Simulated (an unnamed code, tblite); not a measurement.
Spin states of GeC3, each relaxed with PBE-D4/def2-TZVP in the unnamed code. Electronic energies in the gas phase.

The xTB rows come from tblite. Correlated methods freeze 12 core orbitals; core or outer-core shells of Ge are correlated, in sets that lack core-valence functions. In CCSD on the charge 0 quintet the largest single amplitude is 0.42, so its Hartree–Fock determinant may place the open shell otherwise than the density functionals do. The structure comes from a short search, and lower isomers may exist.

Singlet geometry (C2v within 0.1 Å):

```xyz
4

Ge    1.527   -0.564    0.369
C    -1.258    0.470   -0.305
C    -0.266    0.166    0.692
C    -0.003   -0.071   -0.756
```

Triplet geometry (C2v within 0.1 Å):

Cartesian coordinates in Å:
```
Ge -0.386 0.714 1.503
C 0.299 -0.554 -1.167
C -0.244 0.523 -0.528
C 0.330 -0.683 0.192
```

Quintet geometry (Cs within 0.1 Å):

```xyz
4

Ge    0.328    1.561   -0.092
C    -0.452   -1.151    0.054
C     0.007   -0.143    0.885
C     0.117   -0.267   -0.848
```

⟨S²⟩: triplet 2.02 at PBE0-D4/def2-TZVP (pure 2.00), quintet 6.03 at PBE0-D4/def2-TZVP (pure 6.00).

Run but left out: HF/6-31G, HF/def2-TZVP, B3LYP-D4/6-31G, B3LYP-D4/def2-TZVP, r2SCAN0-D4/def2-TZVP, CAM-B3LYP-D4/def2-TZVP, LC-ωPBE/def2-TZVP, ωB97M-V/def2-TZVP, MP2/def2-TZVP (singlet: restricted singlet, unstable towards broken spin symmetry at other levels and untested here); RPA@PBE/def2-TZVP (singlet: restricted singlet, unstable towards broken spin symmetry); HF/def2-TZVPP, MP2/def2-TZVPP (quintet: a determinant that CCSD turns far, T1 0.068).

Only these spin states were relaxed.

```json
{"level": "GFN1-xTB", "triplet − singlet (kJ/mol)": "137.5", "quintet − singlet (kJ/mol)": "416.2", "lowest of these": "singlet", "remarks": "–"}
{"level": "GFN2-xTB", "triplet − singlet (kJ/mol)": "165.8", "quintet − singlet (kJ/mol)": "449.0", "lowest of these": "singlet", "remarks": "–"}
{"level": "PBE-D4/def2-TZVP", "triplet − singlet (kJ/mol)": "46.8", "quintet − singlet (kJ/mol)": "361.2", "lowest of these": "singlet", "remarks": "–"}
{"level": "r2SCAN-D4/def2-TZVP", "triplet − singlet (kJ/mol)": "36.4", "quintet − singlet (kJ/mol)": "338.3", "lowest of these": "singlet", "remarks": "–"}
{"level": "PBE0-D4/def2-TZVP", "triplet − singlet (kJ/mol)": "50.1", "quintet − singlet (kJ/mol)": "371.9", "lowest of these": "singlet", "remarks": "–"}
{"level": "CCSD/def2-TZVPP", "triplet − singlet (kJ/mol)": "70.2", "quintet − singlet (kJ/mol)": "395.8", "lowest of these": "singlet", "remarks": "large T1 (0.068) (quintet)"}
{"level": "CCSD(T)/def2-TZVPP", "triplet − singlet (kJ/mol)": "73.3", "quintet − singlet (kJ/mol)": "391.8", "lowest of these": "singlet", "remarks": "large T1 (0.068) (quintet)"}
```

Change of the quintet − singlet gap on mixing in exact exchange, in kJ/mol: PBE to PBE0 (25 % exact exchange) 10.7.

The xTB methods have no spin-polarisation term.

Wall-clock times with 4 atoms in the input: PBE-D4/def2-TZVP single point in the unnamed code (3 runs), 1.1 to 1.8 s each on 4 threads; PBE0-D4/def2-TZVP single point in the unnamed code (3 runs), 1.1 to 2.6 s each on 4 threads; r2SCAN-D4/def2-TZVP single point in the unnamed code (3 runs), 2 to 6.5 s each on 4 threads; PBE-D4/def2-TZVP relaxation in the unnamed code (3 runs), 3 to 8.5 s each on 4 threads; CCSD(T)/def2-TZVPP single point in the unnamed code (3 runs), 13 to 54 s each on 4 threads. They ran on Arm Neoverse V1. The hosts were shared with other jobs. The unnamed code was a development build.
